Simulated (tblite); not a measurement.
Compound: C6H15BGe.
Numbering: `[BH2:1][C@H:2]1[CH2:3][CH2:4][CH2:5][GeH2:6][CH2:7][CH2:8]1` (hydrogens: H9, H10 on B1; H11 on C2; H12, H13 on C3; H14, H15 on C4; H16, H17 on C5; H18, H19 on Ge6; H20, H21 on C7; H22, H23 on C8)

Computed with GFN2-xTB (tblite), gas phase: L-BFGS steps from a force-field or distance-geometry start until the largest atomic force falls under 0.01 eV/Å.

Step 48: E = -642.9071 eV
```
atom  x, y, z in Å  |  force x, y, z in eV/Å
B1     -2.1596   -0.8264    0.7864   -0.030   0.033  -0.048
C2     -1.3281   -0.4996   -0.5052    0.014   0.049  -0.017
C3     -0.9912    0.9830   -0.7447    0.001   0.046  -0.024
C4     -0.1849    1.7032    0.3448   -0.011   0.000   0.004
C5      1.3212    1.6846    0.1040   -0.011  -0.018  -0.032
Ge6     2.1537   -0.0838    0.4226    0.010  -0.041   0.010
C7      0.8586   -1.5797    0.3183    0.048  -0.006   0.012
C8     -0.1737   -1.4691   -0.8013    0.022   0.001   0.030
H9     -2.1647   -1.9193    1.1964   -0.035  -0.029   0.079
H10    -2.8682   -0.0219    1.2565    0.066  -0.013   0.014
H11    -2.0901   -0.7304   -1.2757    0.010   0.005   0.015
H12    -1.9429    1.5114   -0.8533    0.018  -0.021  -0.007
H13    -0.4568    1.0810   -1.6951   -0.015   0.016  -0.001
H14    -0.5033    2.7501    0.3696   -0.036  -0.011   0.000
H15    -0.4137    1.2733    1.3220   -0.033  -0.038   0.002
H16     1.8010    2.4285    0.7438   -0.007  -0.043  -0.018
H17     1.5173    1.9803   -0.9272    0.023   0.074  -0.016
H18     2.8463   -0.1049    1.7652   -0.024  -0.030   0.014
H19     3.2701   -0.3085   -0.5708    0.002   0.015  -0.031
H20     1.4375   -2.4932    0.1627    0.003  -0.011   0.058
H21     0.3493   -1.6840    1.2782   -0.007   0.003  -0.044
H22     0.3280   -1.1867   -1.7339   -0.016   0.011   0.033
H23    -0.6107   -2.4607   -0.9534    0.010   0.005  -0.030
```

Step 49: E = -642.9086 eV
```
atom  x, y, z in Å  |  force x, y, z in eV/Å
B1     -2.1575   -0.8253    0.7881    0.021   0.042  -0.064
C2     -1.3280   -0.4980   -0.5058    0.006   0.039  -0.017
C3     -0.9893    0.9833   -0.7485    0.001   0.031  -0.014
C4     -0.1871    1.7013    0.3446   -0.023   0.005   0.005
C5      1.3199    1.6840    0.1050   -0.040   0.003  -0.030
Ge6     2.1515   -0.0841    0.4251    0.030  -0.019  -0.003
C7      0.8575   -1.5780    0.3193    0.027  -0.019   0.015
C8     -0.1732   -1.4680   -0.8012    0.008   0.005   0.016
H9     -2.1684   -1.9215    1.1874   -0.044  -0.048   0.084
H10    -2.8480   -0.0176    1.2767    0.043   0.002   0.009
H11    -2.0901   -0.7298   -1.2749   -0.001  -0.004   0.001
H12    -1.9392    1.5126   -0.8656    0.009  -0.015   0.007
H13    -0.4495    1.0793   -1.6957   -0.009   0.007  -0.013
H14    -0.5088    2.7471    0.3712   -0.020  -0.008   0.010
H15    -0.4188    1.2665    1.3194   -0.020  -0.024  -0.005
H16     1.7967    2.4297    0.7450    0.002  -0.048  -0.023
H17     1.5144    1.9797   -0.9269    0.031   0.070   0.003
H18     2.8500   -0.1050    1.7641   -0.028  -0.031   0.018
H19     3.2633   -0.3097   -0.5724    0.011   0.014  -0.036
H20     1.4350   -2.4923    0.1673    0.017  -0.024   0.047
H21     0.3448   -1.6822    1.2766   -0.016   0.005  -0.011
H22     0.3287   -1.1853   -1.7331   -0.007   0.019   0.021
H23    -0.6091   -2.4596   -0.9558    0.004   0.000  -0.021
```

Step 50: E = -642.9098 eV
```
atom  x, y, z in Å  |  force x, y, z in eV/Å
B1     -2.1562   -0.8243    0.7883    0.055   0.022  -0.049
C2     -1.3275   -0.4962   -0.5062    0.002   0.011  -0.015
C3     -0.9881    0.9842   -0.7515    0.000   0.004  -0.007
C4     -0.1889    1.6999    0.3446   -0.025   0.005  -0.001
C5      1.3184    1.6835    0.1051   -0.049   0.013  -0.023
Ge6     2.1505   -0.0847    0.4266    0.035   0.006  -0.018
C7      0.8575   -1.5772    0.3202    0.001  -0.027   0.014
C8     -0.1724   -1.4670   -0.8008   -0.002   0.005  -0.001
H9     -2.1718   -1.9230    1.1829   -0.046  -0.035   0.069
H10    -2.8327   -0.0147    1.2910    0.022   0.017   0.005
H11    -2.0897   -0.7294   -1.2743   -0.007  -0.009  -0.011
H12    -1.9368    1.5131   -0.8745   -0.006  -0.002   0.017
H13    -0.4449    1.0785   -1.6963    0.000   0.004  -0.025
H14    -0.5131    2.7448    0.3728   -0.009  -0.003   0.020
H15    -0.4232    1.2605    1.3172   -0.004  -0.008  -0.016
H16     1.7941    2.4295    0.7455    0.006  -0.047  -0.019
H17     1.5133    1.9808   -0.9270    0.027   0.058   0.020
H18     2.8517   -0.1056    1.7639   -0.027  -0.031   0.020
H19     3.2586   -0.3104   -0.5747    0.018   0.013  -0.035
H20     1.4336   -2.4925    0.1721    0.025  -0.032   0.034
H21     0.3414   -1.6805    1.2749   -0.021   0.007   0.021
H22     0.3292   -1.1837   -1.7320    0.005   0.026   0.008
H23    -0.6076   -2.4586   -0.9581    0.001   0.003  -0.009
```

Step 51: E = -642.9110 eV
```
atom  x, y, z in Å  |  force x, y, z in eV/Å
B1     -2.1557   -0.8232    0.7877    0.075  -0.009  -0.015
C2     -1.3272   -0.4947   -0.5068    0.003  -0.024  -0.013
C3     -0.9880    0.9852   -0.7538   -0.002  -0.023  -0.004
C4     -0.1907    1.6985    0.3443   -0.017   0.003  -0.010
C5      1.3169    1.6825    0.1046   -0.040   0.013  -0.013
Ge6     2.1514   -0.0854    0.4270    0.023   0.025  -0.033
C7      0.8588   -1.5768    0.3206   -0.026  -0.028   0.012
C8     -0.1713   -1.4658   -0.8004   -0.003   0.001  -0.017
H9     -2.1764   -1.9228    1.1837   -0.040  -0.011   0.040
H10    -2.8218   -0.0123    1.3001    0.003   0.036   0.002
H11    -2.0888   -0.7298   -1.2742   -0.012  -0.011  -0.020
H12    -1.9362    1.5128   -0.8796   -0.023   0.012   0.023
H13    -0.4441    1.0786   -1.6978    0.012   0.003  -0.033
H14    -0.5160    2.7428    0.3742   -0.003   0.003   0.028
H15    -0.4275    1.2545    1.3146    0.012   0.009  -0.022
H16     1.7926    2.4271    0.7463    0.006  -0.039  -0.009
H17     1.5143    1.9834   -0.9264    0.013   0.043   0.030
H18     2.8515   -0.1069    1.7644   -0.022  -0.028   0.019
H19     3.2566   -0.3109   -0.5771    0.025   0.013  -0.031
H20     1.4333   -2.4938    0.1771    0.022  -0.031   0.021
H21     0.3394   -1.6775    1.2731   -0.023   0.006   0.047
H22     0.3290   -1.1807   -1.7312    0.020   0.028  -0.004
H23    -0.6051   -2.4577   -0.9606   -0.004   0.008   0.001
```

**Question.** Estimate the geometry and energy of step 52. (The exact step hangs on the optimiser's Hessian estimate; all steps are aligned on step 51, rigid shifts and turns removed.)

**Answer.** E = -642.9121 eV, largest force 0.079 eV/Å
```
atom  x, y, z in Å  |  force x, y, z in eV/Å
B1     -2.1549   -0.8223    0.7874    0.061  -0.034   0.037
C2     -1.3271   -0.4943   -0.5073    0.003  -0.049  -0.012
C3     -0.9887    0.9853   -0.7562   -0.005  -0.037  -0.007
C4     -0.1924    1.6972    0.3429   -0.006   0.001  -0.017
C5      1.3154    1.6815    0.1046   -0.017   0.010  -0.003
Ge6     2.1539   -0.0858    0.4262   -0.002   0.028  -0.040
C7      0.8606   -1.5767    0.3204   -0.041  -0.022   0.011
C8     -0.1704   -1.4650   -0.8004    0.004  -0.006  -0.026
H9     -2.1841   -1.9231    1.1860   -0.026   0.033   0.004
H10    -2.8121   -0.0081    1.3073    0.004   0.031  -0.012
H11    -2.0885   -0.7315   -1.2743   -0.011  -0.011  -0.023
H12    -1.9370    1.5119   -0.8821   -0.032   0.020   0.023
H13    -0.4455    1.0783   -1.7006    0.017   0.003  -0.029
H14    -0.5177    2.7413    0.3742   -0.002   0.006   0.032
H15    -0.4316    1.2500    1.3113    0.024   0.019  -0.020
H16     1.7911    2.4230    0.7494    0.003  -0.026   0.006
H17     1.5177    1.9880   -0.9239   -0.006   0.029   0.027
H18     2.8510   -0.1085    1.7652   -0.016  -0.025   0.013
H19     3.2574   -0.3108   -0.5796    0.029   0.014  -0.026
H20     1.4341   -2.4953    0.1810    0.009  -0.020   0.013
H21     0.3390   -1.6735    1.2721   -0.018   0.001   0.055
H22     0.3278   -1.1773   -1.7312    0.035   0.025  -0.011
H23    -0.6027   -2.4573   -0.9624   -0.007   0.010   0.006
```

The energy changes by -0.0011 eV. The first-order estimate −F·Δx gives -0.0016 eV and the mean of the old and new forces, exact on a quadratic surface, -0.0011 eV. The step makes an angle of 67° with the force vector and moves no atom by more than 0.013 Å.

What follows is the cost of the whole relaxation. Hardware: an Arm Neoverse N1 with one thread, shared host. Cost: 1.9 s wall.
